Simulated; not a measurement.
Br₂Zn, triplet, at a GFN2-xTB geometry (such geometries of metal compounds can be far from the true shape) (a higher spin typed on purpose: for a closed-shell molecule this is an excited state); HF/6-31G.

A correct input:

The program was given this input:
Input:
```yaml
crystal:
  periodic: [false, false, false]
  atoms:
    - {symbol: Zn, position_ang: [-0.65103938, -0.87546759, -1.10303552]}
    - {symbol: Br, position_ang: [0.14629806, 1.61838306, -0.43563739]}
    - {symbol: Br, position_ang: [0.41173569, -0.86798227, 1.38109641]}
basis:
  gaussian:
    orbitals: 6-31G
hamiltonian:
  xc: hf
magnetization: {spin_polarized: true, initial_magnetization: 2}
```

It converges to -6921.61561 Eh.

Edit:
```diff
   xc: hf
-magnetization: {spin_polarized: true, initial_magnetization: 2}
+magnetization: {spin_polarized: true, initial_magnetization: 3}
```

**Question.** Predict the outcome of the edited job.

**Answer.** initial_magnetization was given the multiplicity, not the unpaired electrons. The program stops before any SCF cycle: `Error: a molecule whose nuclei and cores have a total charge of 100 cannot have a net charge of 0 together with 3 unpaired electrons`.

Edit:
Input:
```diff
   gaussian:
-    orbitals: 6-31G
+  orbitals: 6-31G
 hamiltonian:
```

**Question.** Predict the outcome of the edited job.

**Answer.** The block under gaussian lost its indent. The program stops before any SCF cycle: `Error: YAML parse error: error: line 8 column 11: 'gaussian:' is empty; name the basis at 'orbitals', or remove the key`.

Edit:
```diff
 crystal:
-  periodic: [false, false, false]
+  periodic: [true, true, true]
   atoms:
```

**Question.** Predict the outcome of the edited job.

**Answer.** periodic was left true beside a Gaussian basis. The program stops before any SCF cycle: `Error: YAML parse error: error: line 2 column 3: crystal: missing field 'lattice' (a structure is typed as 'lattice' and 'atoms', a molecule's as 'atoms' in Å alone, or read from a run's directory, 'checkpoint')`.

Edit:
```diff
   xc: hf
-magnetization: {spin_polarized: true, initial_magnetization: 2}
```

**Question.** What does the program do after this edit?

**Answer.** The magnetization block was left out for an open shell. The run ends without an error, but with the wrong result: -6921.58398 Eh against -6921.61561 Eh for the correct input (19.85 kcal/mol). Signs: <S^2> 0.00 in place of 2.02.
